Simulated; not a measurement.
The neptunium ion Np15+, 78 electrons, occupied as [Xe] 4f14 5d10 (the NIST ground configuration). Method: scalar-relativistic Kohn-Sham, PBE, spin-polarised, spherical densities, finite nucleus; Fermi nuclear charge, rms radius 5.7436 fm; computed with a radial shooting solver on a logarithmic mesh with Libxc functionals.

Unscreened Slater integrals over Kohn-Sham orbitals (eV). They are taken over the spin-up orbitals.

| integral | value |
|---|---|
| F0(5d,5d) | 29.862 |
| F2(5d,5d) | 15.961 |
| F4(5d,5d) | 10.963 |
| F0(5d,5p) | 31.625 |
| F2(5d,5p) | 16.715 |
| G1(5d,5p) | 20.915 |
| G3(5d,5p) | 13.274 |
| F0(5d,5s) | 32.929 |
| G2(5d,5s) | 14.830 |
| F0(5d,4f) | 37.549 |
| F2(5d,4f) | 10.549 |
| F4(5d,4f) | 5.2009 |
| G1(5d,4f) | 3.0191 |
| G3(5d,4f) | 3.1880 |
| G5(5d,4f) | 2.6723 |
| F0(5p,5p) | 33.863 |
| F2(5p,5p) | 18.329 |
| F0(5p,5s) | 35.590 |
| G1(5p,5s) | 23.635 |
| F0(5p,4f) | 41.608 |
| F2(5p,4f) | 13.154 |
| G2(5p,4f) | 4.0753 |
| G4(5p,4f) | 3.7524 |
| F0(5s,5s) | 37.748 |
| F0(5s,4f) | 45.465 |
| G3(5s,4f) | 5.2956 |
| F0(4f,4f) | 71.407 |
| F2(4f,4f) | 36.899 |
| F4(4f,4f) | 23.843 |
| F6(4f,4f) | 17.368 |

Cost: the run behind this took 0.23 s (wall time) on one thread (processor not recorded).
